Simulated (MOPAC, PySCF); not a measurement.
C2H4Si2, SMILES `[Si]1(C=C1)=[SiH2]`, neutral singlet in the gas phase.

Cartesian coordinates (Å):
SMILES: [SiH2]=[Si]1C=C1
```xyz
8

Si     2.1370     0.5266     0.7985
Si     0.1127    -0.1157    -0.0253
C     -1.3554     0.2698    -0.9872
C     -1.6623    -0.2817     0.2009
H      2.9068     0.2291    -0.4602
H      2.3739    -0.7296     1.5933
H     -1.9290     0.6389    -1.8270
H     -2.5838    -0.5374     0.7070
```
Charge 0, spin multiplicity 1.

All levels are single points at this geometry (B3LYP-D3(BJ)/def2-TZVP); Pople sets use spherical d functions. Orbital energies aren't observables, and empty levels follow the basis.

| level | HOMO (eV) | LUMO (eV) | gap (eV) | dipole (D) | vertical IE, Delta-SCF (eV) |
|---|---|---|---|---|---|
| B3LYP-D3(BJ)/def2-TZVP in PySCF | -6.00 | -2.14 | 3.86 | 2.74 | – |
| B3LYP/3-21G in PySCF | -5.85 | -2.05 | 3.80 | 2.96 | – |
| B3LYP/LANL2DZ in PySCF | -5.94 | -2.21 | 3.73 | 2.76 | – |
| HF/3-21G in PySCF | -7.85 | 1.01 | 8.86 | 3.58 | – |
| PM6 in MOPAC | -7.53 | -1.58 | 5.95 | 1.00 | – |
| PM7 in MOPAC | -7.57 | -2.06 | 5.50 | 2.31 | – |
